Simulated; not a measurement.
The dysprosium ion Dy3+, configuration [Kr] 4d10 4f9 5s2 5p5.75 5f0.25 (fractional occupations, a model configuration). Method: scalar-relativistic Kohn-Sham, BLYP, spin-polarised, spherical densities, point nucleus; open shells are filled with parallel spins first (spin-orbit coupling, left out, can overturn this in heavy ions); computed with a radial shooting solver on a logarithmic mesh with Libxc functionals.

Normalised radial functions P(r) = r R(r), r in bohr:

| r | 4f down | 5d up | 5d down |
|---|---|---|---|
| 0.002271 | 0.0000 | 0.0000 | 0.0000 |
| 0.002665 | 0.0000 | 0.0000 | 0.0000 |
| 0.003128 | 0.0000 | 0.0001 | 0.0001 |
| 0.003641 | 0.0000 | 0.0001 | 0.0001 |
| 0.004273 | 0.0000 | 0.0002 | 0.0001 |
| 0.004974 | 0.0000 | 0.0002 | 0.0002 |
| 0.005837 | 0.0000 | 0.0004 | 0.0003 |
| 0.00685 | 0.0000 | 0.0006 | 0.0005 |
| 0.007975 | 0.0000 | 0.0008 | 0.0008 |
| 0.009358 | 0.0000 | 0.0013 | 0.0012 |
| 0.01098 | 0.0001 | 0.0020 | 0.0019 |
| 0.01278 | 0.0001 | 0.0029 | 0.0028 |
| 0.015 | 0.0002 | 0.0044 | 0.0043 |
| 0.01747 | 0.0003 | 0.0065 | 0.0063 |
| 0.0205 | 0.0005 | 0.0098 | 0.0094 |
| 0.02405 | 0.0009 | 0.0145 | 0.0139 |
| 0.028 | 0.0016 | 0.0208 | 0.0199 |
| 0.03286 | 0.0028 | 0.0300 | 0.0287 |
| 0.03825 | 0.0047 | 0.0418 | 0.0401 |
| 0.04489 | 0.0080 | 0.0582 | 0.0558 |
| 0.05268 | 0.0135 | 0.0793 | 0.0760 |
| 0.06133 | 0.0218 | 0.1037 | 0.0994 |
| 0.07197 | 0.0355 | 0.1332 | 0.1277 |
| 0.08446 | 0.0566 | 0.1647 | 0.1579 |
| 0.09832 | 0.0864 | 0.1929 | 0.1849 |
| 0.1154 | 0.1314 | 0.2151 | 0.2062 |
| 0.1343 | 0.1906 | 0.2224 | 0.2132 |
| 0.1576 | 0.2736 | 0.2074 | 0.1988 |
| 0.185 | 0.3792 | 0.1623 | 0.1556 |
| 0.2153 | 0.4994 | 0.0891 | 0.0853 |
| 0.2527 | 0.6413 | -0.0157 | -0.0151 |
| 0.2966 | 0.7883 | -0.1351 | -0.1296 |
| 0.3452 | 0.9186 | -0.2416 | -0.2318 |
| 0.4051 | 1.0296 | -0.3200 | -0.3073 |
| 0.4717 | 1.0951 | -0.3398 | -0.3269 |
| 0.5535 | 1.1115 | -0.2883 | -0.2788 |
| 0.6495 | 1.0735 | -0.1638 | -0.1610 |
| 0.7562 | 0.9945 | 0.0072 | 0.0014 |
| 0.8874 | 0.8793 | 0.2160 | 0.2009 |
| 1.033 | 0.7526 | 0.4129 | 0.3908 |
| 1.212 | 0.6139 | 0.5889 | 0.5639 |
| 1.423 | 0.4796 | 0.7093 | 0.6868 |
| 1.656 | 0.3632 | 0.7594 | 0.7437 |
| 1.944 | 0.2576 | 0.7427 | 0.7372 |
| 2.281 | 0.1720 | 0.6644 | 0.6697 |
| 2.655 | 0.1098 | 0.5501 | 0.5639 |
| 3.116 | 0.0631 | 0.4096 | 0.4287 |
| 3.627 | 0.0337 | 0.2779 | 0.2969 |
| 4.257 | 0.0152 | 0.1626 | 0.1764 |
| 4.995 | 0.0059 | 0.0819 | 0.0898 |
| 5.815 | 0.0020 | 0.0362 | 0.0402 |
| 6.824 | 0.0005 | 0.0125 | 0.0141 |
| 8.008 | 0.0001 | 0.0034 | 0.0039 |
| 9.323 | 0.0000 | 0.0007 | 0.0009 |
| 10.94 | 0.0000 | 0.0001 | 0.0001 |
| 12.74 | 0.0000 | 0.0000 | 0.0000 |
| 14.95 | 0.0000 | 0.0000 | 0.0000 |

4f down: eigenvalue -34.279 eV, 0 radial nodes, <r> = 0.818 bohr, 90 % of the charge inside 1.41 bohr. 5d up (empty): eigenvalue -26.676 eV, 2 radial nodes at r = 0.247, 0.752 bohr, <r> = 2.08 bohr, 90 % of the charge inside 3.14 bohr. 5d down (empty): eigenvalue -25.832 eV, 2 radial nodes at r = 0.247, 0.755 bohr, <r> = 2.14 bohr, 90 % of the charge inside 3.23 bohr.

Run time: the calculation behind this took 0.43 s on one thread (processor not recorded).
